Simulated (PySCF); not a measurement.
The numbers are results of PBE0-D4/def2-TZVP // PBE0-D4/def2-SVP (PySCF), not measurements. Gas-phase values, no solvent. One relaxed conformer stands for a flexible species; it need not be the lowest. Delta-SCF ions had no search for a lower state. Excitations are Tamm–Dancoff values on a coarser integration grid. The basis has no diffuse functions, so Rydberg states are missing or too high.

Reference species (SMILES): `c1c2-c(cccc1)cc(OC)c2` (C–O–C–C torsion 0°) (neutral, multiplicity 1).

```json
{
  "brightest of the four lowest singlets (TDA)": "5.53 eV",
  "vertical ionisation energy (Delta-SCF)": "7.28 eV"
}
```

Changed species: `COc1ccc2cccc-2cc1` (C–O–C–C torsion 0°).

Q: Predict the effect on the brightest of the four lowest singlets (TDA) and vertical ionisation energy (Delta-SCF).

A: the brightest of the four lowest singlets (TDA) falls by 0.07 eV, to 5.46 eV; the vertical ionisation energy (Delta-SCF) falls by 0.14 eV, to 7.14 eV.
